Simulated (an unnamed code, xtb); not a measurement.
One start relaxed at several levels (xtb for GFN2-xTB, else the unnamed code in def2-TZVP; the unnamed code runs restricted): C2H12Si3 (intended: SMILES C[C@H]([SiH3])[SiH2][SiH3]), H16 moved onto Si3.

```xyz
17

C      1.1440    -0.8984    -0.4837
C      0.4116     0.0409     0.4721
Si    -0.2852    -0.9143     1.9258
Si    -0.9928     0.9269    -0.4001
Si    -0.1854     2.2837    -1.9807
H      0.4501    -1.6615    -0.8982
H      1.9707    -1.4156     0.0486
H      1.5874    -0.3221    -1.3228
H      1.1230     0.8004     0.8593
H     -0.9638     0.0130     2.8434
H      0.8101    -1.5895     2.6373
H     -1.2457    -1.9168     1.4409
H     -1.8970    -0.0594    -1.0098
H     -1.7401     1.7335     0.5762
H      0.5282     1.4886    -2.9907
H      0.5809    -1.5153     0.9012
H     -1.2959     3.0059    -2.6187
```
Charge 0, spin multiplicity 1.

Bonds are judged by distance (1.2 times the sum of covalent radii, 1.32 for bridging hydrogen, 1.5 where pieces are held stiffly; atoms across a flat four-ring of two O, N, S or halogen bridges, and doubly bridged s-block atoms, are not joined).

```csv
level,first stationary point,lowering from it (kcal/mol),final structure,point group,C–C bonds (Å),C–Si bonds (Å),Si–Si bonds (Å),lowest mode (cm⁻¹),"rough cost (core-s, shared machine)"
GFN2-xTB,minimum,0.0,"lost Si–H; formed Si–H (bonds: 1 C–C, 4 C–H, 2 C–Si, 8 H–Si, 1 Si–Si)",C1,1.516,1.875 to 2.033,2.299,27,-
PBE,very flat minimum (lowest mode 9 cm⁻¹; its symmetry is not resolved),0.0,"complex of C2H8Si2 + H4Si (closest contact H···H 2.8 Å), CC1[SiH2][SiH2]1.[SiH4]",C1,1.525,1.918 to 1.919,2.264,9,900
PBE0,very flat minimum (lowest mode 16 cm⁻¹; its symmetry is not resolved),0.0,[?],C1,[?],[?],[?],16,2000
```

Task: Estimate the withheld PBE0 entries.

Result: 
- PBE0, final structure: complex of C2H8Si + H4Si2 (closest contact Si···H 2.2 Å)
- PBE0, C–C bonds (Å): 1.526
- PBE0, C–Si bonds (Å): 1.870
- PBE0, Si–Si bonds (Å): 2.241

GFN2-xTB: Another start of this set ends 71.0 kcal/mol lower at this level (C[SiH2]C([SiH3])[SiH3]; C1).
PBE: Another start of this set ends 48.0 kcal/mol lower at this level (C[SiH2]C([SiH3])[SiH3]; C1).
PBE, PBE0: Distances between the pieces and their soft modes are only loosely converged.
PBE0: Another start of this set ends 63.3 kcal/mol lower at this level (C[SiH2]C([SiH3])[SiH3]; C1).
